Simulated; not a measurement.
Reactions of `O[SiH2]S[SiH](Cl)Cl`.

Gas-phase electronic energies from the program, PBE0-D4/def2-TZVP geometries. CCSD(T)/CBS adds triple-zeta CCSD(T) − MP2 to the extrapolated MP2 energy (def2 sets, frozen cores). This one scheme is used for every species. DFT in def2-TZVPP. For Ge, Se outer-core shells are correlated without core-valence functions, which leaves a few kJ/mol of doubt a bond. Scalar relativity is left out up to krypton. One conformer a species, not always the lowest.

| reaction | CCSD(T)/CBS(def2) (kJ/mol) |
| --- | --- |
| `O[SiH2]S[SiH](Cl)Cl` + `O[SiH3]` → `[SiH3]O[SiH](Cl)Cl` + `O[SiH2]S` | -59 |
| `O[SiH2]S[SiH](Cl)Cl` + `C[SiH2]C(F)Cl` → `O[SiH2]C(F)Cl` + `C[SiH2]S[SiH](Cl)Cl` | 6 |
| `O[SiH2]S[SiH](Cl)Cl` + `[Cl][GeH]([Cl])[SeH]` → `O[SiH2]S[SiH2]Cl` + `[Cl][Ge]([Cl])([Cl])[SeH]` | 33 |
| `O[SiH2]S[SiH](Cl)Cl` + H–F → `F[SiH](Cl)Cl` + `O[SiH2]S` | -69 |
| `O[SiH2]S[SiH](Cl)Cl` + NH₃ → `N[SiH](Cl)Cl` + `O[SiH2]S` | ? |
| `O[SiH2]S[SiH](Cl)Cl` + `CN[SiH](C)F` → `C[SiH](F)N[SiH](Cl)Cl` + `CS[SiH2]O` | -33 |
| `O[SiH2]S[SiH](Cl)Cl` + `C[SiH2][SiH2]S` → `O[SiH2][SiH2]S` + `C[SiH2]S[SiH](Cl)Cl` | 14 |
| `O[SiH2]S[SiH](Cl)Cl` + `O[SiH2]O` → `O[SiH2]O[SiH](Cl)Cl` + `O[SiH2]S` | -57 |
| `O[SiH2]S[SiH](Cl)Cl` + `C[Si](C)(Cl)C#N` → `C[SiH2]S[SiH](Cl)Cl` + `C[Si](O)(Cl)C#N` | ? |
| `O[SiH2]S[SiH](Cl)Cl` + `CNC` → `CN(C)[SiH2]O` + `S[SiH](Cl)Cl` | ? |

Q: Fill in the missing values. (Estimate.)

A: the program gave: `O[SiH2]S[SiH](Cl)Cl` + NH₃ → `N[SiH](Cl)Cl` + `O[SiH2]S`: +5.9 kJ/mol; `O[SiH2]S[SiH](Cl)Cl` + `C[Si](C)(Cl)C#N` → `C[SiH2]S[SiH](Cl)Cl` + `C[Si](O)(Cl)C#N`: -2.3 kJ/mol; `O[SiH2]S[SiH](Cl)Cl` + `CNC` → `CN(C)[SiH2]O` + `S[SiH](Cl)Cl`: +13.0 kJ/mol.

Largest T1 diagnostic: 0.012, for `O[SiH2][SiH2]S`.

Wall times of runs on species here (2 to 14 atoms): PBE0-D4/def2-TZVPP single point (26 runs), 0.15 to 8.5 s each on 2 to 4 threads, plus one NVIDIA H100 GPU for 4 of the runs; PBE0-D4/def2-TZVP vibrational analysis (18 runs), 1.2 s to 4.1 min each on 2 to 4 threads. They ran on various AMD EPYC and Arm Neoverse processors (where recorded). Some hosts and some GPUs were shared, and the program was a development build.
